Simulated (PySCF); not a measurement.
(E)-1,1-difluorobut-2-ene (C₄H₆F₂), SMILES C/C=C/C(F)F.

The structure is a stationary point at B3LYP-D3(BJ)/def2-SVP. One conformer was computed; it need not be the lowest.

Two levels are set side by side: PBE/def2-TZVP (PySCF) and PBE0/def2-TZVP (PySCF). Same geometry, gas phase. Differences are taken from unrounded values.

| quantity | PBE0 | PBE | PBE minus PBE0 |
|---|---|---|---|
| orbital gap (eV) | 7.58 | 5.40 | -2.19 |
| highest occupied level (eV) | -7.80 | -6.65 | 1.16 |
| lowest empty level (eV) | -0.22 | -1.25 | -1.03 |
| dipole moment (D) | 2.47 | 2.35 | -0.13 |
| mean polarisability (bohr³) | 51.1 | 52.9 | 1.8 |

Without exact exchange PBE keeps part of each electron's self-repulsion, which lifts occupied levels and narrows the gap. Loosely held outer electrons make PBE densities more polarisable. Differences between two approximate levels are no errors against the true value.

Rough cost on one machine, each run with all the roots and properties that it gave: PBE0 against PBE within a factor of 2.
